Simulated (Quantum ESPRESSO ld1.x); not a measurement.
The numbers below are computed, except where a source is named.
ld1.x (Quantum ESPRESSO 7.5) input

```
 &input
    zed=87.0,
    iswitch=1,
    rel=0,
    dft='SLA-VWN',
    config='[Xe] 4f14 5d8',
    prefix='ld1',
    max_out_wfc=37,
    file_charge='ld1.rho',
 /
```

It prints (banner and zero overlaps left out):

```
     Program LD1 v.7.5 starts

     --------------------------- All-electron run ----------------------------

     atomic number is 87.00
     dft =SLA-VWN   lsd =0 sic =0 latt =0  beta=0.20 tr2=1.0E-14
     Exchange-correlation= SLA-VWN
                           (   1   2   0   0   0   0   0)
     mesh =2009 r(mesh) =  99.29467 a.u. xmin = -7.00 dx = 0.00800
     1 Ry =  13.60569312 eV

     n l     nl                  e(Ry)          e(Ha)          e(eV)
     1 0     1S 1( 2.00)     -6578.9430     -3289.4715    -89511.0793
     2 0     2S 1( 2.00)     -1135.7996      -567.8998    -15453.3406
     2 1     2P 1( 6.00)     -1097.1832      -548.5916    -14927.9375
     3 0     3S 1( 2.00)      -288.1442      -144.0721     -3920.4013
     3 1     3P 1( 6.00)      -269.4468      -134.7234     -3666.0107
     4 0     4S 1( 2.00)       -77.8164       -38.9082     -1058.7465
     4 1     4P 1( 6.00)       -69.3899       -34.6950      -944.0980
     3 2     3D 1(10.00)      -234.4220      -117.2110     -3189.4735
     5 0     5S 1( 2.00)       -24.6157       -12.3079      -334.9138
     5 1     5P 1( 6.00)       -21.4681       -10.7341      -292.0885
     4 2     4D 1(10.00)       -53.7176       -26.8588      -730.8657
     4 3     4F 1(14.00)       -32.1895       -16.0947      -437.9600
     5 2     5D 1( 8.00)       -16.0110        -8.0055      -217.8406

     final scf error:  6.5E-16 reached in  21 iterations

     Etot =  -44875.158554 Ry,  -22437.579277 Ha, -610557.636134 eV

     Ekin =   44862.396253 Ry,   22431.198126 Ha,  610383.996180 eV
     Encl = -105682.305844 Ry,  -52841.152922 Ha,-1437881.021843 eV
     Eh   =   16710.427581 Ry,    8355.213790 Ha,  227356.949618 eV
     Exc  =    -765.676544 Ry,    -382.838272 Ha,  -10417.560089 eV
```

Run on one thread of a shared host, so times are rough (Intel(R) Xeon(R) Processor @ 2.60GHz): 0.52 s of CPU time, 1 s wall, 21 iterations on 2009 mesh points.
